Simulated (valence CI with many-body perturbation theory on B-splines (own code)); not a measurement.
Results of a calculation; reference values are marked as such.
## Basis-set convergence for Ra LXVI

Method: configuration interaction combined with many-body perturbation theory (CI+MBPT): five valence electrons over a frozen Dirac-Fock core [Ar], radial functions for each j: 7 s, 7 p, 8 d, 6 f, 4 g, 1 h, with the one-electron correlation potential Σ1, the two-electron term Σ2, the three-electron term Σ3, Breit, model QED; selected CI, second order for the rest (own B-spline code, finite nucleus).

No measured spectrum was set against this ion. As an estimate, large intervals hold to a few tenths of a per cent, small ones and those within an open d or f shell to about a per cent. Among the levels kept, up to 280 cm⁻¹ of a level comes from second order outside the variational space, and about a tenth of that is noise between levels of different J, which matters for small intervals. The list stops below the first excitations out of the core. Only levels of the ground parity were solved; by the run's estimate the other parity begins above the list, which can be wrong where configurations are misplaced.

The reference run has the lowest level (3d3/2^4 3d5/2) J=5/2 and an ionisation energy of 7383.42 eV. Its largest variational space holds 19996 state functions.

Levels are named by their leading jj configuration (3d3/2^4 stands for four electrons in 3d with j = 3/2), which in mixed levels can hold well under half, so a name can repeat and another be missing. Letters in brackets count levels of one name in rising energy.

Changed runs:
A. basis 6 s, 6 p, 5 d, 5 f, 1 g
B. basis 5 s, 5 p, 4 d, 4 f

Excitation energies of the reference run in cm⁻¹, and shifts in cm⁻¹:

```tsv
Level	Reference	A	B
(3d3/2^3 3d5/2^2) J=5/2 [a]	1178010	-284	-625
(3d3/2^3 3d5/2^2) J=7/2 [a]	1286140	-103	+133
(3d3/2^3 3d5/2^2) J=11/2	1291000	+23	+218
(3d3/2^3 3d5/2^2) J=3/2 [a]	1311870	-118	+68
(3d3/2^3 3d5/2^2) J=9/2	1356340	-15	+605
(3d3/2^3 3d5/2^2) J=5/2 [b]	1401490	+15	+923
(3d3/2^3 3d5/2^2) J=7/2 [b]	1442030	+48	+981
(3d3/2^3 3d5/2^2) J=1/2	1456280	-3.0	+990
(3d3/2^3 3d5/2^2) J=3/2 [b]	1640590	+177	+1540
(3d3/2^2 3d5/2^3) J=5/2	2452500	-377	-748
(3d3/2^2 3d5/2^3) J=11/2	2537010	-143	-29
(3d3/2^2 3d5/2^3) J=7/2	2541750	-269	-64
Ionisation energy (eV)	7383.42	-0.10	-0.21
```

Run times: 3 timed runs behind this needed 30 to 65 s of wall time each, on one thread of Arm Neoverse N1. The hosts were shared, so the times are rough.
